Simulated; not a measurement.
Kinetic energies: the exact non-interacting value of the Kohn-Sham orbitals and orbital-free approximations, in hartree. Species: Bh [Rn] 5f14 6d5 7s2; Pb4+ [Xe] 4f14 5d10; Cm3+ [Rn] 5f7; Th12+ [Xe] 4f14 5d10; Cu [Ar] 3d10 4s1. Method: non-relativistic Kohn-Sham, exchange-only LDA, spin-polarised, spherical densities, point nucleus; computed with a radial shooting solver on a logarithmic mesh with Libxc functionals. Every spin shell is full or empty, so the densities are truly spherical. Functionals are evaluated on that one density, not self-consistently.

functional           Bh     Pb4+     Cm3+    Th12+       Cu
exact           36715.9  19507.4  28375.3  24310.7  1635.24
Thomas-Fermi      35177    18614    27144    23234   1529.5
von Weizsacker    11775   6846.1   9442.8   8283.4   815.57
TF + vW           46953    25461    36587    31517   2345.0
TF + vW/9         36486    19375    28193    24154   1620.1
TF + vW/5         37533    19984    29033    24891   1692.6
LC94              36731    19512    28387    24322   1632.6
revAPBEK          36779    19543    28427    24358   1638.1
Perdew 92         36488    19377    28195    24156   1620.3
Thakkar           36404    19354    28143    24118   1625.5
Pearson           36441    19345    28156    24119   1613.0
PG1               40787    21903    31657    27204   1940.5
DePristo-Kress    36643    19469    28321    24267   1631.3

Time and hardware: 5 timed runs behind this took 0.26 to 0.5 s of wall time each (median 0.37 s), on one thread (processor not recorded).
